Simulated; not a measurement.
Er59+, 9 electrons, occupied as [He] 2s2 2p5. All-electron calculation, scalar-relativistic Kohn-Sham, r2SCAN, spin-unpolarised, spherical densities, finite nucleus; meta-GGA in the generalised Kohn-Sham scheme; Fermi nuclear charge, rms radius 5.2516 fm. Program: a radial shooting solver on a logarithmic mesh with Libxc functionals.

Normalised radial functions P(r) = r R(r), r in bohr:

r             2p
0.002081  0.0484
0.002521  0.0669
0.003055  0.0925
0.003672  0.1260
0.004449  0.1736
0.00539   0.2383
0.006479  0.3214
0.007851  0.4366
0.009513  0.5885
0.01143   0.7762
0.01385   1.0234
0.01679   1.3287
0.02018   1.6759
0.02445   2.0870
0.02963   2.5267
0.03561   2.9385
0.04315   3.3024
0.05228   3.5297
0.06335   3.5502
0.07614   3.3330
0.09226   2.8622
0.1118    2.2097
0.1344    1.5285
0.1628    0.8937
0.1973    0.4331
0.2371    0.1749
0.2873    0.0519

2p: eigenvalue -13397.6 eV, 0 radial nodes, <r> = 0.0746 bohr, 90 % of the charge inside 0.121 bohr.

Timing: the run behind this needed 0.05 s on one thread (processor not recorded).
